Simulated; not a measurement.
The same path of CH3AlCl2O + H2 (10 atoms, charge 0, multiplicity 1) was run twice with different band settings. Lost on the way: H6–H7. Made: Al1–H7, O2–H6.

Theory: RKS B3LYP-D4/def2-SVP.

Relaxed end points:

```xyz
10
Properties=species:S:1:pos:R:3
Al -0.104 0.908 0.955
O 0.012 -0.682 0.413
C -0.545 -1.506 -0.575
Cl -1.499 2.231 0.114
Cl 0.947 1.473 2.670
H 1.634 1.035 -0.593
H 1.645 1.782 -0.431
H -1.344 -0.998 -1.148
H 0.233 -1.831 -1.288
H -0.978 -2.412 -0.117
```

```xyz
10
Properties=species:S:1:pos:R:3
Al 0.345 1.372 0.726
O 0.583 -0.185 -0.443
C -0.372 -1.270 -0.487
Cl -1.558 2.059 0.022
Cl 0.261 0.386 2.617
H 0.921 0.033 -1.326
H 1.618 2.203 0.316
H -1.298 -0.941 -0.979
H 0.077 -2.128 -1.005
H -0.577 -1.529 0.559
```

Common settings: movable images 5; climbing image yes; spring 5.0 eV/Å²; optimiser quadratic models (default); start path through a guess of the saddle point; iteration limit 60; end points relaxed.

| run | force threshold |
| --- | --- |
| 1 | 0.05 eV/Å |
| 2 | 0.2 eV/Å |

Question: What does each run give, and how far can it be trusted?

Answer: Run 1: converged after 12 iterations, highest image 0.798 eV above the first end. A vibrational analysis at the climbing image gives 2 clearly imaginary modes (1244i, 59i cm⁻¹): a point of higher order, so a lower path passes nearby.
Run 2: converged after 8 iterations, highest image 0.798 eV above the first end. The threshold of 0.2 eV/Å is loose, so the images may lie well off the minimum-energy path. Another band between the same ends (5 images) ends at a top of the same energy, where a vibrational analysis finds 2 clearly imaginary modes.
The orbitals stay closed-shell, which can raise the energy where a bond breaks towards radicals; this wasn't checked here.

Wall times: B3LYP-D4/def2-SVP relaxation (2 runs, 10 atoms), 20 to 39 s each; B3LYP-D4/def2-SVP vibrational analysis, 72 s; B3LYP-D4/def2-SVP path search (2 runs, 10 atoms), 83 s to 2 min each. They ran on 2 threads of AMD EPYC 9R14 (Zen 4). Launch command: `dft run input.yaml --threads 2 --pin off --max-ram 3072MiB --backend cpu --events-out ev --progress --plain --runs-dir out`. The times give a sense of scale, and aren't a controlled comparison. The hosts were shared, so the times are rough. The program was a development build.
